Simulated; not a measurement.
The same ligand exchange along the group C, Si, Ge.

Isolated molecules relaxed with PBE0-D4/def2-TZVP; ΔE leaves out vibrations. CCSD(T)/CBS adds triple-zeta CCSD(T) − MP2 to the extrapolated MP2 energy (def2 sets, frozen cores). This one scheme is used for every species. Functionals use def2-TZVPP. B3LYP here is the variant with VWN-RPA as its local correlation; programs differ in this. def2 core potentials past Kr. For Ge, I outer-core shells are correlated without core-valence functions, which leaves a few kJ/mol of doubt a bond. Scalar relativity is left out up to krypton.

```tsv
reaction	ωB97X-V (kJ/mol)	B3LYP-D4 (kJ/mol)
`FC(Cl)(Cl)Cl` + HI → `FC(Cl)(Cl)I` + HCl	-1	-8
`F[Si](Cl)(Cl)Cl` + HI → `F[Si](Cl)(Cl)I` + HCl	22	19
`[F][Ge]([Cl])([Cl])[Cl]` + HI → `[F][Ge]([Cl])([Cl])[I]` + HCl	-7	-12
```

**Question.** Give the CCSD(T)/CBS values in the same order. (Best estimate.)

**Answer.** Computed: -12, 16, -14 kJ/mol.

Largest T1 diagnostic: 0.011, for `FC(Cl)(Cl)Cl`.

Wall times of runs on species here: PBE0-D4/def2-TZVP vibrational analysis (8 runs), 1.5 to 90 s each. They ran on 2 to 4 threads of various AMD EPYC, Arm Neoverse and Intel Xeon processors (where recorded), plus one NVIDIA H100 GPU for one of the runs. Some shared hosts and GPUs; development build.
